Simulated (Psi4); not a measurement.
Intended: Cl2Hg, triplet, at a GFN2-xTB geometry (such geometries of metal compounds can be far from the true shape) (a higher spin typed on purpose: for a closed-shell molecule this is an excited state) (core potentials on Hg), PBE0/def2-SVP (Psi4).

The Psi4 input:
```
memory 2 GB

molecule mol {
0 5
  Hg   -0.522623    0.061859   -0.510251
  Cl    2.162806    0.084353    0.272731
  Cl    0.296596   -0.375452    2.128448
}

set basis def2-svp
set reference uks

energy('pbe0')
print_variables()
```

Output, abridged:

```
   => Loading Basis Set <=

    Name: DEF2-SVP
    Role: ORBITAL
    Keyword: BASIS

    !!!  WARNING: ECP capability is in beta. Please check occupations closely.  !!!

         ---------------------------------------------------------
                                   SCF
               by Justin Turney, Rob Parrish, Andy Simmonett
                          and Daniel G. A. Smith
                              UKS Reference
         ---------------------------------------------------------

  ==> Geometry <==

    Molecular point group: cs
    Full point group: Cs

    Geometry (in Angstrom), charge = 0, multiplicity = 5:

       Center              X                  Y                   Z               Mass
    ------------   -----------------  -----------------  -----------------  -----------------
         HG           0.442406327260     0.451562302873     0.000000000000   201.970643400000
         CL          -0.323405930009    -2.238907413184     0.000000000000    34.968852682000
         CL          -2.231813464048    -0.369194421777     0.000000000000    34.968852682000

  Running in cs symmetry.

  Rotational constants: A =      0.13508  B =      0.05372  C =      0.03843 [cm^-1]
  Rotational constants: A =   4049.47422  B =   1610.48866  C =   1152.23941 [MHz]
  Nuclear repulsion =  185.878885081040863

  Charge       = 0
  Multiplicity = 5
  Electrons    = 54
  Nalpha       = 29
  Nbeta        = 25

  ==> Algorithm <==

  SCF Algorithm Type is DF.
  DIIS enabled.
  MOM disabled.
  Fractional occupation disabled.
  Guess Type is SAD.
  Energy threshold   = 1.00e-06
  Density threshold  = 1.00e-06
  Integral threshold = 1.00e-12

  ==> Primary Basis <==

  Basis Set: DEF2-SVP
    Blend: DEF2-SVP
    Number of shells: 28
    Number of basis functions: 68
    Number of Cartesian functions: 75
    Spherical Harmonics?: true
    Max angular momentum: 3

  Core potential: DEF2-SVP
    Number of shells: 4
    Number of ECP primitives: 10
    Number of ECP core electrons: 60
    Max angular momentum: 3

  ==> DFT Potential <==

   => LibXC <=

    Version 7.1.2
    S. Lehtola, C. Steigemann, M. J. T. Oliveira, and M. A. L. Marques,  SoftwareX 7, 1–5 (2018) (10.1016/j.softx.2017.11.002)

   => Composite Functional: PBE0 <=

    PBE0 Hyb-GGA Exchange-Correlation Functional

    C. Adamo and V. Barone,  J. Chem. Phys. 110, 6158 (1999) (10.1063/1.478522)
    M. Ernzerhof and G. E. Scuseria,  J. Chem. Phys. 110, 5029 (1999) (10.1063/1.478401)

[...]

   @Spin Contamination Metric:   6.023613805E-03
   @S^2 Expected:                6.000000000E+00
   @S^2 Observed:                6.006023614E+00
   @S   Expected:                2.000000000E+00
   @S   Observed:                2.000000000E+00

    Orbital Energies [Eh]
    ---------------------

    Alpha Occupied:

[...]
    Alpha Virtual:

[...]
    Beta Occupied:

[...]
       6App   -0.366452

    Beta Virtual:

[...]
      48Ap   121.396789

    Final Occupation by Irrep:
             Ap   App
    DOCC [    19,    6 ]
    SOCC [     2,    2 ]
    NA   [    21,    8 ]
    NB   [    19,    6 ]

  @DF-UKS Final Energy: -1073.01642326121032

   => Energetics <=

    Nuclear Repulsion Energy =            185.8788850810408633
    One-Electron Energy =               -1908.6229936804043064
    Two-Electron Energy =                 702.7046329578470250
    DFT Exchange-Correlation Energy =     -52.9769476196939451
    Empirical Dispersion Energy =           0.0000000000000000
    VV10 Nonlocal Energy =                  0.0000000000000000
    Total Energy =                      -1073.0164232612103206

  UHF NO Occupations:
  HONO-2 :   20 Ap 1.0000000
  HONO-1 :   21 Ap 1.0000000
  HONO-0 :    8App 1.0000000
  LUNO+0 :   22 Ap 0.0009207
  LUNO+1 :    9App 0.0004851
  LUNO+2 :   23 Ap 0.0003542
  LUNO+3 :   24 Ap 0.0002976

Computation Completed

Properties will be evaluated at   0.000000,   0.000000,   0.000000 [a0]

Properties computed using the SCF density matrix

 Multipole Moments:

 ------------------------------------------------------------------------------------
     Multipole            Electronic (a.u.)      Nuclear  (a.u.)        Total (a.u.)
 ------------------------------------------------------------------------------------

 L = 1.  Multiply by 2.5417464519 to convert [e a0] to [Debye]
 Dipole X            :         64.5884811          -65.3667665           -0.7782854
 Dipole Y            :         65.9256409          -66.7195874           -0.7939465
 Dipole Z            :          0.0000000            0.0000000            0.0000000
 Magnitude           :                                                    1.1117910

 ------------------------------------------------------------------------------------

  Variable Map:
  ----------------------------------------------------------------------------
[...]
  Array Variable Map:
  ----------------------------------------------------------------------------
[...]
[...]
```

### Question
Diagnose this run.

### Answer
The multiplicity was typed as 5. The run ends without an error, but with the wrong result: -1073.01642 Eh against -1073.24514 Eh for the correct input (143.5 kcal/mol). Signs: <S^2> 6.01 in place of 2.01. Mend: 0 3.
```diff
 molecule mol {
-0 5
+0 3
```
